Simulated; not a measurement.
Mulliken charges of `[SiH3]OBC=S` from ωB97M-V/def2-TZVPP (PBE0-D4/def2-TZVP geometry).

```
atom   x (Å)   y (Å)   z (Å)  charge (e)
 Si1  -0.991  -1.669   0.047       0.300
  O2  -0.182  -0.296  -0.422      -0.331
  B3   0.431   0.676   0.282       0.105
  C4   1.107   1.851  -0.511      -0.108
  S5   1.857   3.071   0.233      -0.100
  H6  -2.376  -1.574  -0.471      -0.021
  H7  -0.994  -1.777   1.527      -0.019
  H8  -0.298  -2.829  -0.559      -0.021
  H9   0.463   0.653   1.482       0.058
 H10   1.066   1.844  -1.604       0.138
```

By hand: the dipole of these point charges (1 e Å = 4.8032 D).

Σ q r = (-0.248, -0.420, 0.073) e Å, of length 0.493 e Å = 2.37 D.

How does the dipole of the full density compare? (Estimate.)

Computed: (-0.236, -0.391, -0.093) e Å, 2.24 D; the point charges give 1.06 times that, at 20° from its direction.

Point charges leave out the atoms' own dipoles, such as those of lone pairs, and Mulliken's split depends on the basis, so the two needn't agree.

Wall times of runs on this molecule (10 atoms): PBE0-D4/def2-TZVPP single point, 1.5 s; B97M-V/def2-TZVPP single point, 3.4 s; PBE0-D4/def2-TZVP vibrational analysis, 68 s; PBE0-D4/def2-TZVP relaxation, 1.7 min. They ran on 4 threads of Intel Xeon 6975P-C. The hosts were shared, so the times are rough. The program was a development build.
